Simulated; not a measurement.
Basis sets compared for GeH2Me(NHEt) (C3H11GeN). Charge 0, multiplicity 1. Geometry PBE0-D4/def2-SVP. The program on 4 threads of Arm Neoverse V1 on a shared host; times are rough, and most runs start from earlier orbitals.

```xyz
16

C     1.691   -0.992    2.077
C    -0.867    1.214   -0.779
C    -1.738    0.348   -1.681
Ge    1.146   -0.562    0.260
N    -0.313    0.549    0.380
H     0.888   -1.877   -0.526
H     2.220    0.243   -0.500
H     2.598   -1.613    2.071
H     0.898   -1.551    2.595
H     1.895   -0.069    2.638
H    -1.033    0.227    1.021
H    -1.451    2.093   -0.446
H    -0.030    1.629   -1.368
H    -1.170   -0.506   -2.084
H    -2.134    0.925   -2.533
H    -2.599   -0.059   -1.125
```

Another isomer (singlet) lies 0.25 eV lower at PBE0-D4/def2-TZVP; other spin states weren't run for this one.

Binding counts from free atoms (C triplet, Ge triplet, N quartet, H doublet) in the same basis, without a counterpoise term.

```csv
level,functions,energy (Eh),HOMO (eV),LUMO (eV),binding per atom (eV),wall time
HF/STO-3G,49,-2224.1541,-7.32,12.37,3.52,0.2 s
PBE-D4/def2-SVP,143,-2251.7528,-4.87,0.53,3.75,1.4 s
PBE0-D4/def2-SVP,143,-2251.8438,-6.29,1.38,3.72,1.9 s
```

**Question.** Estimate the rows for HF/def2-TZVP, PBE-D4/def2-TZVP (with forces), PBE0-D4/def2-TZVP.

**Answer.** 
```
                         level  functions  energy (Eh)  HOMO (eV)  LUMO (eV)  binding per atom (eV)  wall time
                  HF/def2-TZVP        238   -2249.8938      -9.79       3.63                   2.71      2.2 s
PBE-D4/def2-TZVP (with forces)        238   -2252.2120      -5.06       0.13                   3.73        3 s
             PBE0-D4/def2-TZVP        238   -2252.2965      -6.42       0.96                   3.69      4.5 s
```
